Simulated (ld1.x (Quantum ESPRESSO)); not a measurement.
# Building the PAW potential for selenium (PBE, scalar-relativistic).

Input for ld1.x (Quantum ESPRESSO) 7.5:

```
&input
   title='Se', zed=34., rel=1, dft='PBE', iswitch=3,
   config='[Ar] 3d10 4s1.75 4p4.25',
   nld=3, rlderiv=1.60, eminld=-6.0, emaxld=5.0, deld=0.02
 /
 &inputp
   pseudotype=3, lpaw=.true., tm=.true., lloc=-2, rcloc=1.00,
   nlcc=.false.,
   which_augfun='PSQ', rmatch_augfun=1.05,
   file_pseudopw='Se.UPF', file_wfcaegen='ae.wfc', file_wfcncgen='nc.wfc', file_beta='beta', file_chi='chi', file_wfcusgen='us.wfc'
 /
6
4S  1  0   1.75   0.00  1.15  1.45  0.0
4S  1  0   0.00  -0.90  1.15  1.45  0.0
4P  2  1   4.25   0.00  1.10  1.45  0.0
4P  2  1   0.00   3.00  1.10  1.45  0.0
3D  3  2  10.00   0.00  0.95  1.05  0.0
3D  3  2   0.00  -3.55  0.95  1.05  0.0
 &test
   configts(1)='3d10 4s1.75 4p4.25'
 /
```

Command:

```bash
ld1.x < Se.in > Se.out
```

Resulting log (shortened: banner, matrices, multipoles, cross overlaps and the repeated all-electron block are left out):

```
[... start of the log left out ...]
     s(3P/3P) =  1.000000  <r> =   0.5895  <r2> =    0.4078  r(max) =   0.5021
     s(3D/3D) =  1.000000  <r> =   0.6303  <r2> =    0.4972  r(max) =   0.4544
     s(4S/4S) =  1.000000  <r> =   1.7910  <r2> =    3.6884  r(max) =   1.5085
     s(4P/4P) =  1.000000  <r> =   2.2894  <r2> =    6.2006  r(max) =   1.7970

     ------------------------ End of All-electron run ------------------------

     --------------------- Generating PAW atomic setup --------------------

      Generating local potential from pseudized AE potential:
      Matching radius rcloc =   1.0000
      Enforcing V''(0)=0 (lloc=-2)

      Local pseudo, rcloc= 0.999 Estimated cut-off energy=    31.22 Ry

      Computing core charge for PAW:

       r > 0.26 : true rho core
       r < 0.26 : rho core = a sin(br)/r    a= 113.54  b=   9.43

      Integrated core pseudo-charge :  11.93
      Wfc-us  4S rcutus= 1.453  Estimated cut-off energy=    20.73 Ry
      Wfc-us  4S rcutus= 1.453  Estimated cut-off energy=    21.24 Ry
      Wfc-us  4P rcutus= 1.453  Estimated cut-off energy=    33.88 Ry
      Wfc-us  4P rcutus= 1.453  Estimated cut-off energy=    39.14 Ry
      Wfc-us  3D rcutus= 1.050  Estimated cut-off energy=   107.66 Ry
      Wfc-us  3D rcutus= 1.050  Estimated cut-off energy=   111.99 Ry

     Required augmentation: PSQ   radius:    1.050000

 %%%%%%%%%%%%%%%%%%%%%%%%%%%%%%%%%%%%%%%%%%%%%%%%%%%%%%%%%%%%%%%%%%%%%%%%%%%%%%
     Error in routine find_q (1):
     problem finding q
 %%%%%%%%%%%%%%%%%%%%%%%%%%%%%%%%%%%%%%%%%%%%%%%%%%%%%%%%%%%%%%%%%%%%%%%%%%%%%%

     stopping ...
```

The run stopped because no Bessel wave vectors were found for the pseudised augmentation function at its matching radius.

The run took about 0.17 s on one core of a shared server CPU.
